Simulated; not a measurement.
The numbers below are computed, except where a source is named.
Fl, configuration [Rn] 5f14 6d10 7s2 7p2 (a chosen configuration; the ground configuration is not known). Code: a radial shooting solver on a logarithmic mesh with Libxc functionals. Model: Dirac Kohn-Sham, PBEsol, spin-unpolarised, spherical densities, finite nucleus; open shells fill j = l - 1/2 first; Fermi nuclear charge, rms radius 6.1 fm (estimated from 0.836 A^(1/3) + 0.57 fm).

Radial electron density D(r) = 4 pi r^2 rho(r):

r (bohr),D(r) (e/bohr)
0.0006111,50.86
0.0007229,60.62
0.0008552,71.75
0.001012,84.29
0.001187,97.53
0.001404,112.7
0.001661,128.8
0.001965,145.6
0.002306,161.6
0.002728,177.6
0.003227,191.8
0.003817,203.1
0.00448,210.1
0.005299,212.6
0.006268,209.9
0.007415,202.5
0.008702,192.7
0.01029,182.3
0.01218,175.8
0.0144,176.5
0.0169,185.4
0.02,201.9
0.02365,219.8
0.02798,230.9
0.03284,229.3
0.03884,215.3
0.04595,198.5
0.05436,193.5
0.06379,206.2
0.07546,228.2
0.08926,236.5
0.1056,216.8
0.1239,184.4
0.1466,165.8
0.1734,175.0
0.2051,186.5
0.2407,169.5
0.2847,125.5
0.3368,88.22
0.3984,77.37
0.4676,79.04
0.5531,73.48
0.6543,57.99
0.774,41.80
0.9083,30.74
1.074,22.99
1.271,17.19
1.503,12.48
1.764,8.808
2.087,5.746
2.469,3.454
2.921,1.879
3.427,0.9479
4.054,0.4120
4.796,0.1588
5.673,0.05370
6.658,0.01639
7.876,0.003803
9.316,0.0006696

D(r) has 5 maxima, at r = 0.00530, 0.0298, 0.0864, 0.205, 0.471 bohr, and minima at 0.0131, 0.0522, 0.149, 0.402 bohr, inside which lie 2.29, 10.47, 30.23, 63.75 electrons.

Time and hardware: the calculation behind this took 0.21 s on one thread of Arm Neoverse V2. The host was shared, so the time is rough.
